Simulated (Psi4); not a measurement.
C$_{2}$H$_{4}$N (SMILES C1C[N-]1), charge -1, singlet, at a GFN2-xTB geometry (a gas-phase anion, which may not be bound at this level). Base run: Psi4 with PBE0/cc-pVDZ.

Psi4 was given this input:
```
memory 2 GB

molecule mol {
-1 1
C     0.000537   -0.297633    0.737391
N     0.022080    0.898120   -0.002104
C    -0.015247   -0.300697   -0.735989
H    -0.916634   -0.649093    1.279411
H    -0.943803   -0.654368   -1.256770
H     0.910653   -0.694062    1.259929
H     0.883484   -0.699336   -1.276251
}

set {
  basis cc-pvdz
  reference rks
}

energy('pbe0')
print_variables()
```

Variants of this job, named by their change:

```
change                               ΔE vs base (µEh)  SCF cycles  grid points  basis functions
-----------------------------------  ----------------  ----------  -----------  ---------------
base                                              0.0           8       151149               62
dft_basis_tolerance = 1e-8                        0.0           8       149699               62
guess = core                                      0.0          11       151149               62
puream = false                                      ?           8       151149                ?
e_convergence = 1e-4                              0.0           8       151149               62
df_basis_scf = cc-pvtz-jkfit                      9.4           8       151149               62
df_basis_scf = def2-universal-jkfit              12.4           8       151149               62
guess = gwh                                       0.0          10       151149               62
dft_pruning_scheme = robust                       0.0           8       104019               62
dft_radial_points = 50                            1.8           8       102272               62
basis_guess = sto-3g                              0.0           7       151149               62
scf_type = pk                                    52.2           8       151149               62
guess = sap                                       0.0           8       151149               62
```

Problem. Fill in the missing entries.

Solution. 
- puream = false, ΔE vs base (µEh): -1654
- puream = false, basis functions: 65

A gas-phase anion may not be bound at this level; its values then depend on the basis.
